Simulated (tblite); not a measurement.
Parent: `[F:1]/[CH:2]=[C:3](\[SiH3:4])[CH2:5][SiH3:6]` with C2–C3–C5–Si6 99°, C3H9FSi2.

Structures optimised with GFN2-xTB, isolated species. One conformer each, not checked by frequencies here.

```json
{"coordinate of the parent": "F1–C2", "value": "1.354 Å"}
{"coordinate of the parent": "C2=C3", "value": "1.323 Å"}
{"coordinate of the parent": "C3–Si4", "value": "1.894 Å"}
{"coordinate of the parent": "C3–C5", "value": "1.491 Å"}
{"coordinate of the parent": "C5–Si6", "value": "1.911 Å"}
{"coordinate of the parent": "F1–C2–C3", "value": "121.4°"}
{"coordinate of the parent": "C2–C3–Si4", "value": "119.3°"}
{"coordinate of the parent": "C2–C3–C5", "value": "120.0°"}
{"coordinate of the parent": "Si4–C3–C5", "value": "120.7°"}
{"coordinate of the parent": "C3–C5–Si6", "value": "111.5°"}
```

Task: How does the shared frame change in `[F:1]/[CH:2]=[C:3](/[SiH3:4])[CH2:5][SiH2:6][CH:7]([Cl:8])[Cl:9]` with C2–C3–C5–Si6 75°, C3–C5–Si6–C7 162°, C5–Si6–C7–Cl8 61°, C4H9Cl2FSi2? Atoms pair as F1 = F1, C2 = C2, C3 = C3, Si4 = Si4, C5 = C5, Si6 = Si6 (parent first).

Result: 
```tsv
parent	relative	value in the relative	change
F1–C2	F1–C2	1.355 Å	+0.001
C2=C3	C2=C3	1.323 Å	0.000
C3–Si4	C3–Si4	1.884 Å	-0.010
C3–C5	C3–C5	1.498 Å	+0.007
C5–Si6	C5–Si6	1.901 Å	-0.010
F1–C2–C3	F1–C2–C3	122.2°	+0.8
C2–C3–Si4	C2–C3–Si4	120.8°	+1.5
C2–C3–C5	C2–C3–C5	120.9°	+0.9
Si4–C3–C5	Si4–C3–C5	118.3°	-2.4
C3–C5–Si6	C3–C5–Si6	110.6°	-0.9
```

Of the parent's bonds, C3–Si4 and C5–Si6 change most and about equally (-0.010 Å). Bonds of the relative outside the shared frame: Si6–C7 1.929, C7–Cl8 1.775, C7–Cl9 1.775 Å. Point group C1 → C1.

All values are computed, not measured.

Of two timed runs behind this (GFN2-xTB geometry optimisation; inputs of 15 to 18 atoms), the shorter took 0.71 s of wall time and the longer 1.4 s, on one thread of Arm Neoverse V1. The hosts were shared with other jobs.
